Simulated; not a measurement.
Cf+, configuration [Rn] 5f10 7s1 (the NIST ground configuration).

Method: scalar-relativistic Kohn-Sham, PBEsol, spin-unpolarised, spherical densities, point nucleus; hard spherical wall at 4 bohr; computed with a radial shooting solver on a logarithmic mesh with Libxc functionals.

Energy parts (Ry):
part                        energy
total                  -65874.7430
kinetic                 80012.9738
electron-nucleus      -169116.1894
Hartree                 24273.9496
exchange-correlation    -1045.4770

Orbitals (lengths in bohr, moments of r in powers of bohr; r(90%) holds 90 % of the orbital's charge):
orbital,occ.,eigenvalue (Ry),r(90%)
1s,2,-9980.782,0.0231
2s,2,-1912.830,0.0814
2p,6,-1548.262,0.0809
3s,2,-492.6041,0.197
3p,6,-393.0127,0.210
3d,10,-315.5955,0.198
4s,2,-130.0782,0.413
4p,6,-97.67497,0.453
4d,10,-68.20962,0.479
4f,14,-38.02286,0.485
5s,2,-29.74643,0.829
5p,6,-19.43071,0.948
5d,10,-9.45958,1.12
5f,10,-0.48987,1.91
6s,2,-4.35035,1.86
6p,6,-2.00428,2.38
6d,0,-0.02213,3.00
6f,0,1.74728,3.32
7s,1,0.06784,3.24
7p,0,1.06647,3.36

The highest occupied level is 7s at 0.923 eV. The configuration is held as typed, so some empty levels lie below it. The pressure on the wall is 86.4 GPa. Summed over all electrons, <r^2> = 59.92 bohr^2, which gives a Langevin (diamagnetic) susceptibility term of -47.5 x 10^-6 cm^3/mol. The density falls to 0.001 e/bohr^3 at r = 3.62 bohr.

Run time: the run behind this took 0.26 s of wall time on one thread (processor not recorded).
